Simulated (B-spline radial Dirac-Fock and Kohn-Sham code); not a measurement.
# Form factor and incoherent scattering function of Sg⁹⁷⁺

System: the Sg⁹⁷⁺ ion, [He] 2s2 2p5 (predicted ground configuration).

Input file task.json (cfg lists n, l and occupation; rrms is the nuclear radius in fm):

```json
{"items": [{
  "Z": 106,
  "q": 97,
  "cfg": [[1, 0, 2], [2, 0, 2], [2, 1, 5]],
  "A": 269,
  "rrms": 5.9666,
  "do": ["scatter"],
  "s": [0.0, 0.1, 0.12, 0.14, 0.17, 0.21, 0.26, 0.31, 0.38, 0.47, 0.57, 0.7, 0.85, 1.04, 1.26, 1.54, 1.88, 2.29, 2.8, 3.41, 4.16, 5.07, 6.19],
  "pz": [0, 0.1, 0.14, 0.18, 0.25, 0.34, 0.46, 0.63, 0.86, 1.2, 1.6, 2.2, 2.9, 4.0, 5.4, 7.4, 10.0, 14.0, 19.0, 25.0, 34.0],
  "hv_scatter": [2000, 5000, 10000, 30000, 50000, 100000, 500000, 1000000]
}]}
```

Launch: `python xray_run.py task.json out`

These are calculated numbers from an atomic code on a B-spline grid; the model is relativistic Hartree-Fock (Dirac-Fock) wave functions, averaged over the configuration. f₀ is the Fourier transform of the spherical electron density, S the Waller-Hartree incoherent function, and s = sin θ/λ.

| s (Å⁻¹) | f₀ | S |
| --- | --- | --- |
| 0 | 9.000 | 0.000 |
| 0.1 | 8.999 | 0.002 |
| 0.12 | 8.998 | 0.002 |
| 0.14 | 8.998 | 0.003 |
| 0.17 | 8.997 | 0.004 |
| 0.21 | 8.995 | 0.007 |
| 0.26 | 8.992 | 0.010 |
| 0.31 | 8.988 | 0.015 |
| 0.38 | 8.983 | 0.022 |
| 0.47 | 8.973 | 0.033 |
| 0.57 | 8.961 | 0.049 |
| 0.7 | 8.941 | 0.074 |
| 0.85 | 8.913 | 0.109 |
| 1.04 | 8.871 | 0.162 |
| 1.26 | 8.811 | 0.236 |
| 1.54 | 8.720 | 0.348 |
| 1.88 | 8.588 | 0.511 |
| 2.29 | 8.399 | 0.740 |
| 2.8 | 8.123 | 1.069 |
| 3.41 | 7.745 | 1.510 |
| 4.16 | 7.226 | 2.095 |
| 5.07 | 6.553 | 2.826 |
| 6.19 | 5.716 | 3.693 |

f₀ starts at the number of electrons, 9. The sum of ⟨r²⟩ over the electrons is 0.01638 bohr².
